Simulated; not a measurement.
Series: Si29H36 with surface Si-H replaced by Si-NH2. Isolated molecules, 0 K electronic values unless said otherwise. Each species was relaxed from one start; no search for lower structures was made at this level.

Computed with PBE-D3(BJ)/def2-SVP.

```json
[
 {"species": "0 of 12 monohydride sites (Si29H36 nanodot)", "LUMO (eV)": "-2.43", "HOMO (eV)": "-6.21"},
 {"species": "1 of 12 monohydride sites (Si29H35(NH2)1 nanodot, groups spread as far apart as possible)", "LUMO (eV)": "…", "HOMO (eV)": "-5.64"},
 {"species": "2 of 12 monohydride sites (Si29H34(NH2)2 nanodot, groups spread as far apart as possible)", "LUMO (eV)": "…", "HOMO (eV)": "-5.52"},
 {"species": "4 of 12 monohydride sites (Si29H32(NH2)4 nanodot, groups spread as far apart as possible)", "LUMO (eV)": "-2.25", "HOMO (eV)": "-5.44"},
 {"species": "6 of 12 monohydride sites (Si29H30(NH2)6 nanodot, groups spread as far apart as possible)", "LUMO (eV)": "-2.21", "HOMO (eV)": "…"},
 {"species": "9 of 12 monohydride sites (Si29H27(NH2)9 nanodot, groups spread as far apart as possible)", "LUMO (eV)": "-2.18", "HOMO (eV)": "-4.95"}
]
```

Task: Some entries are withheld; supply them.

Result: 
- 1 of 12 monohydride sites (Si29H35(NH2)1 nanodot, groups spread as far apart as possible), LUMO (eV): -2.38
- 2 of 12 monohydride sites (Si29H34(NH2)2 nanodot, groups spread as far apart as possible), LUMO (eV): -2.35
- 6 of 12 monohydride sites (Si29H30(NH2)6 nanodot, groups spread as far apart as possible), HOMO (eV): -5.11
